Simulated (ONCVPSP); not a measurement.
# What one change does to a pseudopotential (uranium, ONCV)

- Element: uranium (U)
- Generator: ONCVPSP 4.0.1
- Type: optimised norm-conserving Vanderbilt (ONCV)
- Functional: LDA (Perdew-Wang 92)
- Relativity: scalar-relativistic
- Frozen core: [Xe] 4f14 5d10
- Valence charge: 14
- Reference configuration: 5f3 6s2 6p6 6d1 7s2
- Partial waves: 6s+7s: rc 1.85 bohr, ncon 4, nbas 8, qcut 5.1 1/bohr, 2 projectors; 6p: rc 2.55 bohr, ncon 4, nbas 9, qcut 4.8 1/bohr, 2 projectors, debl 3.9 Ha; 6d: rc 3.80 bohr, ncon 4, nbas 8, qcut 4.4 1/bohr, 2 projectors, debl 3.8 Ha; 5f: rc 1.60 bohr, ncon 4, nbas 8, qcut 9.5 1/bohr, 2 projectors, debl 2 Ha
- Local potential: polynomial inside 1.50 bohr (lpopt 5, dvloc0 0 Ha)
- Core correction: Teter function, fcfact 1.5, rcfact 1.75

All-electron outer shells of the reference configuration (LDA (PZ), scalar-relativistic, ld1.x):

| shell | level (eV) | outermost node (bohr) | outermost maximum (bohr) |
| --- | --- | --- | --- |
| 5d | -99.00 | 0.43 | 0.80 |
| 6s | -48.09 | 0.78 | 1.35 |
| 6p | -23.37 | 0.89 | 1.61 |
| 7s | -4.40 | 1.75 | 3.46 |
| 5f | -3.48 | 0.44 | 1.07 |
| 6d | -2.47 | 1.07 | 2.41 |

Change: all radii but the core radius scaled by about 1.24 (s 2.30, p 3.18, d 4.72, f 1.98 bohr); local potential polynomial inside 1.86 bohr (lpopt 5, dvloc0 0 Ha).

Cutoffs: the cutoffs (Ha) at which the residual kinetic energy of the hardest occupied pseudo-wave falls to 1 and 0.1 mHa per electron; they do not see the model core or the augmentation charge, which bear on the density cutoff. Errors are all-electron minus pseudo energies relative to the spin-unpolarised reference configuration.

Task: What does the change do?

Result: The potential gets softer (38 Ha and 43 Ha → 33 Ha and 37 Ha); the bound ghost in s disappears; of the 3 tests that both files solve, the error grows in 2 and shrinks in 1 by more than 15 % and 0.3 meV (median size 12.0 → 16.0 meV). A larger radius leaves more room for a smooth pseudo-wave, so fewer plane waves are needed.

```csv
quantity,base,changed
"cutoff, loose",38 Ha,33 Ha
"cutoff, tight",43 Ha,37 Ha
loose cutoff by channel,"s 12 Ha, p 6.5 Ha, d 4.8 Ha, f 38 Ha","s 9.7 Ha, p 5.1 Ha, d 4.1 Ha, f 33 Ha"
bound ghosts,s,none
GHOST(+) flags under 300 eV,"p at 105.2 eV, d at 152.2 eV","s at 74.1 eV, d at 75.9 eV"
tests with a reliable result,3 of 4,3 of 4
"error for 5f3 6s2 6p6 6d1 7s1, meV [ΔE 6.93 eV]",-4.0,-16
"error for 5f3 6s2 6p6 6d1 7s0, meV [ΔE 19.26 eV]",-12,-83
"error for 5f2 6s2 6p6 6d2 7s2, meV [ΔE 2.17 eV]",+39,+9.7
"rms error of d²Exc/dni dnj with the model core, mHa",2.37,2.37
```

 A true bound ghost makes a file unfit for plane-wave use even where its test errors are small: the radial tests pick states by their node count and pass the ghost by.

Of two timed runs behind this, the shorter needed 8 s of wall time and the longer 8.4 s, on one thread (processor not recorded).
